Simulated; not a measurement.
**Ligand exchange: GeH3Cl + C2H5FSn → GeH3F + C2H5ClSn**

Species: GeH3Cl `[Cl][GeH3]`, singlet; C2H5FSn `C=[CH][SnH2][F]`, singlet; GeH3F (fluorogermane) `[F][GeH3]`, singlet; C2H5ClSn `C=[CH][SnH2][Cl]`, singlet. The partners trade Cl for F: Ge–Cl and Sn–F bonds give way to Ge–F and Sn–Cl.

Shapes, held fixed at every level: PBE0-D4/def2-TZVP. Flexible molecules stand in one conformer, not always the lowest. Programs: an electronic-structure code. The zero-point and thermal change to 298 K, harmonic and unscaled (PBE0-D4/def2-TZVP), is +0.6 kJ/mol.

| level | kind | ΔH(298 K) (kJ/mol) | less CCSD(T)/def2-TZVPP | core time (sum over the molecules) |
| --- | --- | --- | --- | --- |
| HF/def2-TZVPP | Hartree–Fock | -25.3 | -4.5 | – |
| SPW92/def2-TZVPP | LDA | -16.7 | +4.1 | 14 s |
| PBE-D4/def2-TZVPP | GGA | -15.2 | +5.6 | 20 s |
| B3LYP-D4/def2-TZVPP | global hybrid | -18.8 | +2.0 | 25 s |
| wB97M-V/def2-TZVPP | range-separated hybrid | -18.5 | +2.3 | 66 s |
| CCSD/def2-TZVPP | coupled cluster or CI | -21.3 | -0.5 | – |
| CCSD(T)/def2-TZVPP | coupled cluster or CI | -20.8 | 0.0 | 6.9 min |

The highest level, CCSD(T)/def2-TZVPP, gives ΔH(298 K) = -20.8 kJ/mol; the levels span -25.3 to -15.2. The column of differences is taken from that level and isn't an error. No measured value is set beside it here. For atoms past krypton def2 sets carry core potentials with scalar relativity. Relativity is left out for Ge. Outer-core shells of Ge, Sn are correlated, in sets that cover them unevenly. Core time is wall time times threads, on shared x86 and Arm servers, and rough.

Timing: 24 timed runs behind this (inputs of 5 to 9 atoms) took 0.55 to 77 s of wall time each (median 2.6 s), on 2 to 4 threads of AMD EPYC 9R45 or Intel Xeon Platinum 8488C (where recorded). Among them: PBE-D4/def2-TZVPP single point (4 runs), 0.7 to 1.8 s each; PBE0-D4/def2-TZVP vibrational analysis (4 runs), 14 to 77 s each. Each time covers all that its run computed. Some hosts were shared, so the times are rough. The program was a development build.
